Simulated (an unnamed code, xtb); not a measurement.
**Ranking isomers of C6H9NS**

7 gas-phase structures of C6H9NS, from a drawn sample of its isomers (lower ones may exist). Each was relaxed with GFN2-xTB; where two conformers were screened, the lower at r2SCAN-D4/def2-SVP//GFN2-xTB is listed:

A. `Cc1ccc(CN)s1`, a singlet
B. `[H]/N=C\[C@@H]1CCC(=S)C1`, a singlet
C. `CCSc1cc[nH]c1`, a singlet
D. `CCc1csc(C)n1`, a singlet
E. `[H]/N=C/[C@@H]1CCC(=S)C1`, a singlet
F. `C[C@@H]1CSC[C@H]1C#N`, a singlet
G. `CSCn1cccc1`, a singlet

**Question.** Which do you expect lowest at r2SCAN-D4/def2-SVP//GFN2-xTB, and how would the others follow?

**Answer.** Calculated order at r2SCAN-D4/def2-SVP//GFN2-xTB: D (0.0), C (10.2), A (10.8), F (14.8), G (15.8), E (25.0), B (28.8) kcal/mol. Less than 1 kcal/mol parts C and A, so the order within that pair means little.

Energies above the lowest of each column, in kcal/mol; the last columns are at r2SCAN-D4/def2-SVP geometries and were run for some of them only (a dash: not run or not comparable):

```
structure  GFN2-xTB  HF/STO-3G  r2SCAN-D4/def2-SVP//GFN2-xTB  r2SCAN-D4/def2-SVP  CCSD(T)/def2-SVP + ΔMP2/def2-TZVPP
        D       0.0       13.3                           0.0                 0.0                                 0.0
        C      11.5       31.6                          10.2                10.2                                11.4
        A      19.9       31.2                          10.8                11.1                                 8.6
        F      21.1        0.0                          14.8                15.2                                   –
        G       9.6       35.2                          15.8                15.7                                   –
        E      28.4       51.7                          25.0                   –                                   –
        B      28.4       51.0                          28.8                   –                                   –
```

CCSD(T)/def2-SVP + ΔMP2/def2-TZVPP puts D lowest of those it was run on; HF/STO-3G picks F. CCSD(T)/def2-SVP + ΔMP2/def2-TZVPP orders those it was run on as D (0.0), A (8.6), C (11.4) kcal/mol. Some further structures that were screened fall inside this span and aren't listed. Flexible structures stand in one conformer each, not always the lowest. Frequencies (GFN2-xTB) were run for A, C, D alone. The ΔMP2 step shifts differences by up to 3.2 kcal/mol, which makes them less sure. ΔMP2 is the change of the MP2 energy from the smaller to the larger basis.

Over these structures GFN2-xTB departs from r2SCAN-D4/def2-SVP//GFN2-xTB by 3.7 kcal/mol on average once a common shift is removed. The r2SCAN-D4/def2-SVP//GFN2-xTB energy: about 2.8 s on a shared host (unnamed code, xtb 6.7.1).

Hardware for the timed runs behind this: 4 threads of Arm Neoverse V1. The machines were shared with other jobs. The unnamed code was a development build.
